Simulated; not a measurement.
Frontier orbitals of C3H9BO (`CCB(C)O`).

```xyz
14

C     1.8888   -0.4931   -0.0083
C     0.6118    0.0683    0.6035
B    -0.6885    0.0144   -0.2926
C    -2.0441    0.6557    0.1700
O    -0.6714   -0.5803   -1.5184
H     1.7816   -1.5523   -0.2666
H     2.7394   -0.4231    0.6733
H     2.1692    0.0434   -0.9207
H     0.3820   -0.4555    1.5414
H     0.7655    1.1096    0.9152
H    -2.9019    0.2788   -0.3903
H    -1.9999    1.7397    0.0060
H    -2.2278    0.5203    1.2393
H     0.1952   -0.9260   -1.7519
```

Charge 0, multiplicity 1. The geometry is a stationary point of PBE0-D4/def2-TZVP. It is one conformer, not always the lowest. Basis def2-TZVPP, the Gaussian-basis code of the program.

| functional | HOMO (eV) | LUMO (eV) | gap (eV) |
| --- | --- | --- | --- |
| LDA (SPW92) | -6.82 | -0.56 | 6.26 |
| PBE | -6.71 | -0.31 | 6.40 |
| revPBE | -6.66 | -0.20 | 6.46 |
| B97M-V | -7.11 | 0.08 | 7.19 |
| PBE0 | -8.13 | 0.70 | 8.83 |
| r2SCAN0 | -8.31 | 0.98 | 9.29 |
| LC-ωPBE | -10.91 | 2.69 | 13.60 |
| ωB97M-V | -10.44 | 1.99 | 12.43 |

From PBE to PBE0 the HOMO moves by −1.42 eV and the LUMO by +1.01 eV, and with ωB97M-V by −3.73 and +2.31 eV, so the gap grows from 6.40 to 12.44 eV with exact exchange. A positive LUMO is unbound and depends on the basis.

LC-ωPBE has ω = 0.4 bohr⁻¹.

Wall times of runs on this molecule (14 atoms): PBE0-D4/def2-TZVPP single point, 3 s; B97M-V/def2-TZVPP single point, 9.5 s; wB97M-V/def2-TZVPP single point, 12 s; PBE0-D4/def2-TZVP relaxation, 35 s; PBE0-D4/def2-TZVP vibrational analysis, 3.1 min. They ran on 4 threads of Arm Neoverse V2. The hosts were shared with other jobs. The program was a development build.
